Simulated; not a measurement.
Xe, configuration [Xe].

Method: non-relativistic Kohn-Sham, exchange-only PBE, spin-polarised, spherical densities, point nucleus; relativity is left out, which matters for an element this heavy; computed with a radial shooting solver on a logarithmic mesh with Libxc functionals.

Energy parts (eV):
part                   energy
total             -196774.185
kinetic            196774.185
electron-nucleus  -467057.920
Hartree             78358.361
exchange            -4848.812

Orbitals (lengths in bohr, moments of r in powers of bohr; r(max) is where P^2 peaks):
| orbital | occ. | eigenvalue (eV) | r(max) | <r^4> | <1/r> | <r^2> |
|---|---|---|---|---|---|---|
| 1s | 2 | -32924.56 | 0.01864 | 2.836e-06 | 53.47 | 0.001059 |
| 2s | 2 | -4991.691 | 0.1029 | 0.0005007 | 12.29 | 0.01719 |
| 2p | 6 | -4697.368 | 0.08039 | 0.0003250 | 12.30 | 0.01289 |
| 3s | 2 | -1017.953 | 0.2923 | 0.02072 | 4.497 | 0.1171 |
| 3p | 6 | -893.4630 | 0.2789 | 0.01973 | 4.425 | 0.1117 |
| 3d | 10 | -661.9485 | 0.2267 | 0.01579 | 4.297 | 0.09338 |
| 4s | 2 | -181.0110 | 0.6885 | 0.5807 | 1.851 | 0.6293 |
| 4p | 6 | -136.8335 | 0.7053 | 0.7177 | 1.751 | 0.6885 |
| 4d | 10 | -61.0031 | 0.7457 | 1.325 | 1.518 | 0.8861 |
| 5s | 2 | -17.1047 | 1.694 | 28.66 | 0.6691 | 4.292 |
| 5p | 6 | -7.3450 | 1.935 | 72.61 | 0.5507 | 6.466 |

The highest occupied level is 5p at -7.345 eV. The electron density at the nucleus is 1.113e+05 e/bohr^3.

The calculation behind this needed 0.32 s of wall time on one thread (processor not recorded).
